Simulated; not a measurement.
Input:

Input:
```yaml
crystal:
  periodic: [false, false, false]
  atoms:
    - {symbol: Tc, position_ang: [0.00000000, 0.00000000, 0.00000000]}
basis:
  gaussian:
    orbitals: def2-TZVPD
hamiltonian:
  xc: {name: CAM-B3LYP}
total_charge: -1
magnetization: {spin_polarized: true, initial_magnetization: 4}
scf: {lower_state_search: full}
```

Question: Which total energy does the run end on?

Answer: -80.66839 Eh (CAM-B3LYP/def2-TZVPD). The basis has 40 functions.
